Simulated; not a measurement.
`CO[Si](O)(O)O` + `[SiH3][TeH]` → `O[Si](O)(O)[TeH]` + `CO[SiH3]`  (redistribution)

Gas-phase electronic energies from the program, PBE0-D4/def2-TZVP geometries. CCSD(T)/CBS is the MP2 limit (def2-TZVPP, def2-QZVPP) plus CCSD(T) − MP2 in def2-TZVPP, frozen cores. DFT in def2-TZVPP. B3LYP here is the variant with VWN-RPA as its local correlation; programs differ in this. def2 core potentials past Kr. For Te outer-core shells are correlated without core-valence functions, which leaves a few kJ/mol of doubt a bond. Each species was taken in one conformer, which may not be the lowest.

| level | ΔE (kJ/mol) | difference from CCSD(T)/CBS |
| --- | --- | --- |
| PBE-D4 | 25.8 | -4.0 |
| r2SCAN-D4 | 30.6 | 0.8 |
| PBE0-D4 | 30.0 | 0.2 |
| B3LYP-D4 | 26.8 | -3.0 |
| ωB97X-V | 28.5 | -1.3 |
| ωB97M-V | 28.9 | -0.9 |
| B2PLYP | 28.1 | -1.7 |
| PBE | 26.6 | -3.2 |
| r2SCAN | 30.6 | 0.8 |
| PBE0 | 30.8 | 1.0 |
| B3LYP | 28.5 | -1.3 |
| HF/def2-TZVPP | 35.0 | 5.2 |
| MP2/def2-TZVPP | 27.2 | -2.6 |
| SCS-MP2/def2-TZVPP | 27.7 | -2.1 |
| CCSD/def2-TZVPP | 32.9 | 3.1 |
| CCSD(T)/def2-TZVPP | 31.6 | 1.8 |
| HF/def2-QZVPP | 35.0 | 5.2 |
| MP2/def2-QZVPP | 26.2 | -3.6 |
| SCS-MP2/def2-QZVPP | 26.9 | -2.9 |
| HF/CBS(def2) | 34.9 | 5.1 |
| MP2/CBS(def2) | 25.5 | -4.3 |
| CCSD/CBS(def2) | 31.2 | 1.4 |
| CCSD(T)/CBS | 29.8 | 0 |

Largest T1 diagnostic among the species: 0.012.

In def2-TZVPP, CCSD(T) changes the Hartree–Fock value by −3.5 kJ/mol (the triples alone add −1.4 kJ/mol) and MP2 changes it by −7.8 kJ/mol. From PBE to PBE0 (25 % exact exchange), in def2-TZVPP and without D4, ΔE moves by +4.2 kJ/mol.

CCSD(T)/CBS has its own doubt, a few kJ/mol and more with outer-core shells, so smaller differences from it don't rank the levels.

Wall-clock times of runs on species here (6 to 12 atoms): PBE-D4/def2-TZVPP single point (4 runs), 1.8 to 3.4 s each on 2 to 4 threads; r2SCAN-D4/def2-TZVPP single point (4 runs), 3.9 to 6 s each on 2 to 4 threads; MP2/def2-QZVPP single point (4 runs), 7.5 to 27 s each on 2 to 4 threads, plus one NVIDIA H100 GPU for one of the runs; PBE0-D4/def2-TZVP vibrational analysis (3 runs), 53 s to 3.2 min each on 2 to 4 threads. They ran on AMD EPYC 7R13 or Arm Neoverse V2 (where recorded). Some hosts and some GPUs were shared, so the times are rough. The program was a development build.
